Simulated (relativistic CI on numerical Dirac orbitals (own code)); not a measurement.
## Energy levels of No LIV

These numbers are calculated, not measured: Dirac-Coulomb-Breit CI, separate exchange-only KLI orbitals for each configuration, a model potential for QED, unscaled Slater integrals (own radial code, finite nucleus).

Configurations in the expansion (outside the closed core [Ar] 3d10): 4s²4p⁶4d¹⁰4f³, 4s²4p⁶4d⁹4f⁴, 4s²4p⁵4d¹⁰4f⁴, 4s²4p⁶4d¹⁰4f²5s, 4s²4p⁶4d¹⁰4f²5p, 4s²4p⁶4d¹⁰4f5s², 4s4p⁶4d¹⁰4f⁴, 4s²4p⁶4d⁹4f³5s, 4s²4p⁶4d¹⁰4f5s5p, 4s²4p⁶4d¹⁰4f²5d, 4s²4p⁶4d⁹4f²5s², 4s²4p⁶4d¹⁰4f²6s, 4s4p⁶4d¹⁰4f²5s². Levels of other configurations are missing.

The lowest level is 4s²4p⁶4d¹⁰4f³ ⁴I°9/2, with 58 % of that term; Hund's rules for 4s²4p⁶4d¹⁰4f³ give ⁴I° with J = 9/2, in agreement.

| No. | Configuration | Term | J | E (eV) | % | Lifetime (s) |
| --- | --- | --- | --- | --- | --- | --- |
| 1 | 4s²4p⁶4d¹⁰4f³ | ⁴I° | 9/2 | 0.0000 | 58 |  |
| 2 | 4s²4p⁶4d¹⁰4f³ | ²D° | 3/2 | 9.1415 | 44 |  |
| 3 | 4s²4p⁶4d¹⁰4f³ | ⁴G° | 5/2 | 15.0178 | 41 | 1.51e-02 |
| 4 | 4s²4p⁶4d¹⁰4f³ | ⁴I° | 11/2 | 24.2313 | 86 | 4.60e-06 |
| 5 | 4s²4p⁶4d¹⁰4f³ | ²G° | 9/2 | 28.9051 | 35 | 7.48e-06 |
| 6 | 4s²4p⁶4d¹⁰4f³ | ²K° | 13/2 | 32.0231 | 56 | 2.85e-04 |
| 7 | 4s²4p⁶4d¹⁰4f³ | ⁴F° | 5/2 | 32.4334 | 64 | 8.55e-06 |
| 8 | 4s²4p⁶4d¹⁰4f³ | ⁴S° | 3/2 | 32.7972 | 36 | 9.12e-06 |
| 9 | 4s²4p⁶4d¹⁰4f³ | ²G° | 7/2 | 32.8192 | 54 | 2.90e-05 |
| 10 | 4s²4p⁶4d¹⁰4f³ | ²L° | 15/2 | 36.2118 | 47 | 3.26e-03 |
| 11 | 4s²4p⁶4d¹⁰4f³ | ⁴G° | 7/2 | 37.0436 | 59 | 7.03e-06 |
| 12 | 4s²4p⁶4d¹⁰4f³ | ⁴D° | 1/2 | 39.7506 | 64 | 9.70e-06 |
| 13 | 4s²4p⁶4d¹⁰4f³ | ⁴D° | 5/2 | 39.7718 | 38 | 7.18e-06 |
| 14 | 4s²4p⁶4d¹⁰4f³ | ⁴D° | 3/2 | 39.8882 | 43 | 2.00e-05 |
| 15 | 4s²4p⁶4d¹⁰4f³ | ²I° | 11/2 | 39.9857 | 44 | 1.14e-04 |
| 16 | 4s²4p⁶4d¹⁰4f³ | ²H° | 9/2 | 43.2555 | 38 | 1.45e-04 |
| 17 | 4s²4p⁶4d¹⁰4f³ | ⁴I° | 13/2 | 52.1750 | 67 | 2.87e-06 |
| 18 | 4s²4p⁶4d¹⁰4f³ | ⁴D° | 7/2 | 56.4496 | 38 | 1.16e-05 |
| 19 | 4s²4p⁶4d¹⁰4f³ | ²H° | 9/2 | 56.8611 | 41 | 3.41e-06 |
| 20 | 4s²4p⁶4d¹⁰4f³ | ⁴I° | 15/2 | 57.9204 | 49 | 6.35e-06 |
| 21 | 4s²4p⁶4d¹⁰4f³ | ²H° | 11/2 | 58.2188 | 67 | 6.01e-06 |
| 22 | 4s²4p⁶4d¹⁰4f³ | ²G° | 7/2 | 58.7999 | 38 | 4.62e-06 |
| 23 | 4s²4p⁶4d¹⁰4f³ | ⁴S° | 3/2 | 59.8543 | 40 | 3.72e-06 |
| 24 | 4s²4p⁶4d¹⁰4f³ | ²D° | 5/2 | 62.5330 | 68 | 5.83e-06 |
| 25 | 4s²4p⁶4d¹⁰4f³ | ⁴G° | 9/2 | 62.8983 | 46 | 4.06e-06 |
| 26 | 4s²4p⁶4d¹⁰4f³ | ²I° | 11/2 | 64.8734 | 37 | 7.01e-06 |
| 27 | 4s²4p⁶4d¹⁰4f³ | ²P° | 1/2 | 64.9567 | 64 | 6.03e-06 |
| 28 | 4s²4p⁶4d¹⁰4f³ | ²I° | 13/2 | 65.5956 | 85 | 1.03e-05 |
| 29 | 4s²4p⁶4d¹⁰4f³ | ²L° | 17/2 | 66.6087 | 100 | 1.13e-05 |
| 30 | 4s²4p⁶4d¹⁰4f³ | ²D° | 3/2 | 67.6196 | 46 | 3.21e-06 |

Energies count from the lowest computed level; ° marks odd parity; lifetimes are radiative, by E1, M1, E2, M2 decay to levels of this space only; some are left blank where a channel outside the calculation adds to the decay or the decay crosses a small, uncertain gap.

The mean weight of the leading LS term, summed over parents, in these 30 levels is 53 %, and that of the leading jj configuration (from the same eigenvectors) 96 %, so jj coupling describes them better and the LS labels are nominal.

At this charge energies of transitions that change n are usually good to better than 1 %, and those within a shell (Δn = 0) to a few per cent.

LS names give the leading component of a level, which can be under half, so a name can repeat, a term be missing and a line seem to break the LS rules.

The run behind this took 3.2 s of wall time on one thread (processor not recorded).
